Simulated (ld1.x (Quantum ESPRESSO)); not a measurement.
## Building the TM potential for Th (PBE, fully relativistic).

```
Element                 : thorium (Th)
Generator               : ld1.x (Quantum ESPRESSO) 7.5
Type                    : norm-conserving Troullier–Martins (Kleinman–Bylander form)
Functional              : PBE
Relativity              : fully relativistic
Frozen core             : [Xe] 4f14 5d10
Valence charge          : 12
Reference configuration : 5f0 6s2 6p6 6d1 7s0 7p0 (charge +3)
Partial waves           : 6p (bound): rc 2.40 bohr; 6d (bound): rc 2.65 bohr; 5f (bound, empty): rc 1.80 bohr; 6s (bound): rc 1.65 bohr
Local potential         : the s channel
Core correction         : a·sin(br)/r model core inside 1.20 bohr
```

Open shells are filled in proportion to 2j + 1 (rel_dist='average').

All-electron outer shells of the reference configuration (PBE, scalar-relativistic, ld1.x):

```csv
shell,level (eV),outermost node (bohr),outermost maximum (bohr)
5p,-213.19,0.42,0.73
5d,-113.47,0.44,0.83
6s,-68.18,0.81,1.40
6p,-45.23,0.92,1.67
5f,-25.88,0.46,1.13
6d,-22.87,1.12,2.25
7s,-21.86,1.78,3.12
7p,-16.20,2.15,3.86
```

Results:

- Configuration tests: 3 of 7 tests not solved or not reliable; not counted: 5f0 6s2 6p6 6d2 7s2 7p0 (solver errors, printed error -18.0 eV); 5f0 6s2 6p6 6d2 7s1 7p0 (solver errors, printed error -12.2 eV); 5f0 6s1 6p6 6d2 7s2 7p0 (solver errors, printed error -928 eV)

A Bessel basis up to 400 Ry misses an occupied level by 0.07 Ry, so cutoffs and ghosts were not judged.

Generation and tests took about 6.1 s on one core of a shared server CPU.
